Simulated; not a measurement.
`[AlH2][BH]CCl` + `[SiH3]S` → `S[SiH2]BCCl` + `[AlH3]`  (formal exchange of groups at a B–Al bond)

Isolated molecules relaxed with PBE0-D4/def2-TZVP; ΔE leaves out vibrations. CCSD(T)/CBS is the MP2 limit (def2-TZVPP, def2-QZVPP) plus CCSD(T) − MP2 in def2-TZVPP, frozen cores. This one scheme is used for every species. Each species was taken in one conformer, which may not be the lowest. Close contacts that the SMILES don't draw, and that count in the energies: Cl···B 2.18 Å in `[AlH2][BH]CCl`; Cl···B 2.14 Å in `S[SiH2]BCCl`.

| level | ΔE (eV) |
| --- | --- |
| MP2/def2-TZVPP | -0.28 |
| CCSD/def2-TZVPP | -0.21 |

(1) What does CCSD(T)/CBS give? (Best estimate.)

Largest T1 diagnostic among the species: 0.012.

## Answers

(1) The calculation gave: -0.24 eV. The listed levels differ from it by -0.04, 0.03 eV.

The D4 term adds −0.11 eV with B3LYP and −0.06 eV with PBE0; it sums over pairs of atoms, weighted by their polarisabilities, and B3LYP, whose exchange is more repulsive, gets the larger term. In def2-TZVPP, CCSD(T) changes the Hartree–Fock value by −0.10 eV (the triples alone add −0.02 eV) and MP2 changes it by −0.15 eV.

B3LYP here is the variant with VWN-RPA as its local correlation; programs differ in this.

CCSD(T)/CBS has its own doubt, a few kJ/mol and more with outer-core shells, so smaller differences from it don't rank the levels.

Wall times of runs on species here (4 to 11 atoms): PBE0-D4/def2-TZVPP single point (4 runs), 0.35 to 5 s each; CCSD(T)/def2-TZVPP single point (4 runs), 0.85 s to 3.3 min each. They ran on 2 to 4 threads of Arm Neoverse V1 (where recorded). Some hosts were shared, and the program was a development build.
